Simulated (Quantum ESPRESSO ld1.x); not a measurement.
The numbers below are computed, except where a source is named.
All-electron atom: Po+ in [Hg] 6p1 7s2 (not the ground configuration).

Code: ld1.x of Quantum ESPRESSO 7.5. Model: scalar-relativistic Kohn-Sham, exchange-only LDA, spin-polarised, spherical densities, point nucleus; open shells are filled with parallel spins first.

Energy parts (Ry):
part                   energy
total              -44342.469
kinetic             50505.064
electron-nucleus  -110953.656
Hartree             16869.593
exchange             -763.469

Orbitals (lengths in bohr, moments of r in powers of bohr):
orbital,occ.,eigenvalue (Ry),<r^4>,<r>
1s up,1,-6852.40,3.135e-07,0.01554
1s down,1,-6852.40,3.135e-07,0.01554
2s up,1,-1237.67,0.00004479,0.06539
2s down,1,-1237.67,0.00004479,0.06539
2p up,3,-1056.00,0.00003780,0.05969
2p down,3,-1056.00,0.00003780,0.05969
3s up,1,-301.156,0.001601,0.1688
3s down,1,-301.155,0.001601,0.1688
3p up,3,-249.461,0.001808,0.1712
3p down,3,-249.460,0.001808,0.1712
3d up,5,-198.340,0.001387,0.1552
3d down,5,-198.339,0.001387,0.1552
4s up,1,-70.7984,0.03442,0.3703
4s down,1,-70.7969,0.03442,0.3703
4p up,3,-53.8666,0.04652,0.3957
4p down,3,-53.8649,0.04652,0.3957
4d up,5,-34.7819,0.06149,0.4146
4d down,5,-34.7800,0.06149,0.4146
4f up,7,-13.8163,0.09161,0.4292
4f down,7,-13.8142,0.09158,0.4291
5s up,1,-13.7270,0.7657,0.8085
5s down,1,-13.7227,0.7649,0.8084
5p up,3,-8.88802,1.340,0.9205
5p down,3,-8.88252,1.335,0.9200
5d up,5,-3.52516,4.043,1.171
5d down,5,-3.50958,3.942,1.166
6s up,1,-2.26170,27.05,1.960
6s down,1,-2.19424,26.62,1.948
6p up,1,-1.30447,69.77,2.458
6p down,0,-1.22472,73.12,2.470
7s up,1,-0.52885,842.8,4.670
7s down,1,-0.50901,939.2,4.807
6d up,0,-0.43591,545.4,4.024
6d down,0,-0.39334,711.4,4.288
7p up,0,-0.32269,2297,5.978
7p down,0,-0.31653,2489,6.106

The highest occupied level is 7s down at -6.925 eV. The configuration is held as typed, so some empty levels lie below it. Spin moment in Bohr magnetons: 1. Summed over all electrons, <r^2> = 95.26 bohr^2, which gives a Langevin (diamagnetic) susceptibility term of -75.4 x 10^-6 cm^3/mol.

Run on one thread of a shared host, so times are rough (Intel(R) Xeon(R) Processor @ 2.60GHz): 0.8 s of CPU time, 1.4 s wall, 23 iterations on 2131 mesh points.
